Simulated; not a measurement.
One change: `N[SiH](Br)CF` becomes `N[SiH](Br)C=O`.

PBE0-D4/def2-TZVP geometries, multiplicity 1. Each molecule was computed in one conformer, which needn't be the lowest.

Scalar relativity is left out up to krypton.

```csv
property,`N[SiH](Br)CF`
HOMO energy (PBE0/def2-TZVPP) / eV,-7.92
LUMO energy (ωB97M-V/def2-TZVPP) / eV,1.76
LUMO energy (PBE0/def2-TZVPP) / eV,0.10
HOMO energy (ωB97M-V/def2-TZVPP) / eV,-10.21
HOMO energy (PBE/def2-TZVPP) / eV,-6.53
size of the dipole moment (B3LYP/def2-TZVPP) / D,1.92
```

(1) What does the change do to each property? (Estimate.)

Results:

(1) The program gave:
| property | `N[SiH](Br)C=O` | shift |
| --- | --- | --- |
| HOMO energy (PBE0/def2-TZVPP) / eV | -7.26 | 0.66 |
| LUMO energy (ωB97M-V/def2-TZVPP) / eV | 0.41 | -1.35 |
| LUMO energy (PBE0/def2-TZVPP) / eV | -1.86 | -1.96 |
| HOMO energy (ωB97M-V/def2-TZVPP) / eV | -9.54 | 0.67 |
| HOMO energy (PBE/def2-TZVPP) / eV | -5.80 | 0.73 |
| size of the dipole moment (B3LYP/def2-TZVPP) / D | 1.74 | -0.18 |

With PBE0 the HOMO rises by 0.66 eV and the LUMO falls by 1.96 eV, so the gap narrows by about 2.62 eV. PBE moves the HOMO by 0.73 eV and ωB97M-V by 0.67 eV. Dipoles are sizes alone; their direction can turn.

B3LYP here is the variant with VWN-RPA as its local correlation; programs differ in this.

Spin–orbit coupling is left out; it splits and shifts lone-pair levels of the heavy atoms by tenths of an eV.

Positive LUMOs are unbound, so they and the gaps depend on the basis.

Wall times of runs on species here (9 to 10 atoms): PBE0-D4/def2-TZVPP single point (2 runs), 3.2 to 3.6 s each; wB97M-V/def2-TZVPP single point (2 runs), 12 to 14 s each; PBE0-D4/def2-TZVP relaxation (2 runs), 30 to 53 s each. They ran on 4 threads of Arm Neoverse V1 or Arm Neoverse V2. The hosts were shared, so the times are rough. The program was a development build.
